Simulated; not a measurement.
Breaking the Si3–H4 bond in H4MgSi (SMILES [MgH][SiH3]) (multiplicity 1 held, fragments rigid). Energies count from the point at 1.491 Å.
Geometry at that point (charge 0, multiplicity 1):
```json
[
 {"atom": "Mg", "x (Å)": "-1.2739", "y (Å)": "-0.6992", "z (Å)": "-0.1785"},
 {"atom": "H", "x (Å)": "-2.7546", "y (Å)": "-1.5120", "z (Å)": "-0.3860"},
 {"atom": "Si", "x (Å)": "0.9718", "y (Å)": "0.5334", "z (Å)": "0.1362"},
 {"atom": "H", "x (Å)": "1.6131", "y (Å)": "0.2497", "z (Å)": "1.4524"},
 {"atom": "H", "x (Å)": "0.8377", "y (Å)": "2.0169", "z (Å)": "0.0636"},
 {"atom": "H", "x (Å)": "1.9863", "y (Å)": "0.1688", "z (Å)": "-0.8943"}
]
```

```
level                                   energy at R = 4.772 Å (kcal/mol)  cost
--------------------------------------  --------------------------------  ----
R-HF/def2-SVP                                                     159.67     -
U-HF/def2-SVP                                                      67.94     -
R-MP2/def2-SVP                                                    117.02     -
U-MP2/def2-SVP                                                     81.89     -
R-SCS-MP2/def2-SVP                                                108.98     -
U-SCS-MP2/def2-SVP                                                 84.29     -
R-CCSD/def2-SVP                                                    93.17     -
U-CCSD/def2-SVP                                                    84.12     -
R-CCSD(T)/def2-SVP                                                 72.17     -
U-CCSD(T)/def2-SVP                                                 84.33     -
R-CCSDT/def2-SVP                                                   84.66     -
R-CCSDT(Q)/def2-SVP                                                83.74     -
CASSCF(2,2)/def2-SVP                                               78.26     -
SC-NEVPT2 on CASSCF(2,2)/def2-SVP                                  81.11    ×1
FIC-NEVPT4(SD) on CASSCF(2,2)/def2-SVP                             83.53    ×1
FIC-MRCISD on CASSCF(2,2)/def2-SVP                                 84.02     -
FIC-MRCISD+Q on CASSCF(2,2)/def2-SVP                               84.34    ×1
```

The rows run from 67.94 (U-HF/def2-SVP) to 159.67 kcal/mol (R-HF/def2-SVP). In def2-SVP the value moves R-HF 159.67, R-MP2 117.02, R-CCSD 93.17, R-CCSD(T) 72.17, a shift of -87.50 from R-HF to R-CCSD(T). At this stretched bond R-CCSD ends too high and R-CCSD(T) falls too low (R-CCSDT(Q) gives 83.74, FIC-MRCISD+Q 84.34), which is a failure of these two methods on a closed-shell reference and not the bond's true energy.

R- and RO- levels are restricted; in cc, def2 and unpolarised 6-31G sets they are followed outwards from rest. Unrestricted levels (U-) break spin symmetry where that is lower. Active spaces are followed from a long bond inwards. Levels need not reach the same state.

Cores are frozen in the correlated methods.

Doubts at one or more of the structures used: a restricted determinant that unrestricted orbitals would lower (R-HF/def2-SVP, R-MP2/def2-SVP, R-SCS-MP2/def2-SVP, R-CCSD/def2-SVP, R-CCSD(T)/def2-SVP, R-CCSDT/def2-SVP, R-CCSDT(Q)/def2-SVP); a spin-contaminated determinant (U-HF/def2-SVP, U-MP2/def2-SVP, U-SCS-MP2/def2-SVP, U-CCSD/def2-SVP, U-CCSD(T)/def2-SVP); other coupled-cluster roots lie near (R-CCSD/def2-SVP, R-CCSD(T)/def2-SVP, R-CCSDT/def2-SVP, R-CCSDT(Q)/def2-SVP); T1 above 0.05 (R-CCSD/def2-SVP, R-CCSD(T)/def2-SVP, R-CCSDT/def2-SVP, R-CCSDT(Q)/def2-SVP).

The values were computed with an electronic-structure code (Gaussian basis) for Hartree–Fock, density functionals and correlated methods.

Costs are rough ratios of core time to FIC-NEVPT4(SD) on CASSCF(2,2)/def2-SVP (about 1.5 s over the structures, on one shared machine); a dash marks a level with no comparable run of its own.

The program is an electronic-structure code.
